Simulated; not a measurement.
The gradient vanishes at this geometry of Ge2Cl2.

```xyz
4

Ge    -0.4030    -0.5247    -1.2405
Ge    -0.4030    -0.5247     1.2405
Cl     1.6775    -0.4543     0.0000
Cl    -0.8715     1.5038     0.0000
```
Charge 0, spin multiplicity 1.

### Question
Is this stationary point a minimum or a saddle point for PBE0-D3(BJ)/def2-TZVP, restricted? Give the evidence from the Hessian.

### Answer
Minimum. Vibrational wavenumbers (cm⁻¹): 134, 158, 209, 258, 282, 334. The finite-difference Hessian keeps the D3 coordination weights fixed.
